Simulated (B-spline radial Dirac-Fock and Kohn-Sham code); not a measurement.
# X-ray scattering factor of Fm¹⁹⁺

System: Fm¹⁹⁺, [Xe] 4f14 5d10 5f1 6s2.

Input of the calculation (task.json; shells as n, l, electrons):

```json
{"items": [{
  "Z": 100,
  "q": 19,
  "cfg": [[1, 0, 2], [2, 0, 2], [2, 1, 6], [3, 0, 2], [3, 1, 6], [3, 2, 10], [4, 0, 2], [4, 1, 6], [4, 2, 10], [4, 3, 14], [5, 0, 2], [5, 1, 6], [5, 2, 10], [5, 3, 1], [6, 0, 2]],
  "A": 257,
  "rrms": 5.8852,
  "do": ["scatter"],
  "s": [0.0, 0.08, 0.09, 0.11, 0.14, 0.17, 0.2, 0.25, 0.3, 0.37, 0.45, 0.55, 0.67, 0.81, 0.99, 1.21, 1.47, 1.8, 2.19, 2.67, 3.26, 3.97, 4.84],
  "pz": [0, 0.1, 0.2, 0.3, 0.4, 0.5, 0.6, 0.8, 1.0, 1.2, 1.4, 1.6, 1.8, 2.0, 2.5, 3.0, 4.0, 5.0, 7.0, 10.0, 15.0, 20.0, 30.0, 40.0, 60.0, 100.0],
  "hv_scatter": [1000, 8047.8, 17479.3, 20000, 50000, 100000, 200000, 1000000]
}]}
```

Launch: `python xray_run.py task.json out`

The computed values come from a radial B-spline solver: configuration-average Dirac-Fock orbitals. f₀ is the Fourier transform of the spherical electron density, S the Waller-Hartree incoherent function, and s = sin θ/λ. The electron scattering factor follows from the Mott-Bethe formula f_e = 0.023934 Å⁻¹·(Z − f₀)/s².

| s (Å⁻¹) | f₀ | S | f_e (Å) |
| --- | --- | --- | --- |
| 0 | 81.000 | 0.000 | – |
| 0.08 | 80.270 | 0.690 | 73.784 |
| 0.09 | 80.078 | 0.867 | 58.864 |
| 0.11 | 79.632 | 1.273 | 40.288 |
| 0.14 | 78.810 | 1.999 | 25.875 |
| 0.17 | 77.817 | 2.841 | 18.371 |
| 0.2 | 76.670 | 3.769 | 13.960 |
| 0.25 | 74.460 | 5.436 | 9.780 |
| 0.3 | 71.955 | 7.165 | 7.458 |
| 0.37 | 68.124 | 9.574 | 5.573 |
| 0.45 | 63.548 | 12.245 | 4.308 |
| 0.55 | 57.933 | 15.483 | 3.328 |
| 0.67 | 51.794 | 19.249 | 2.570 |
| 0.81 | 45.738 | 23.396 | 1.979 |
| 0.99 | 39.574 | 28.281 | 1.476 |
| 1.21 | 33.791 | 33.583 | 1.082 |
| 1.47 | 28.401 | 38.697 | 0.793 |
| 1.8 | 22.964 | 43.747 | 0.569 |
| 2.19 | 18.330 | 48.683 | 0.408 |
| 2.67 | 14.921 | 53.916 | 0.286 |
| 3.26 | 12.572 | 59.199 | 0.197 |
| 3.97 | 10.365 | 63.777 | 0.136 |
| 4.84 | 7.960 | 67.514 | 0.094 |

f₀ starts at the number of electrons, 81, and has fallen to half at s ≈ 0.96 Å⁻¹. The sum of ⟨r²⟩ over the electrons is 15.64 bohr². For an ion f_e diverges as s goes to zero, because of the net charge.
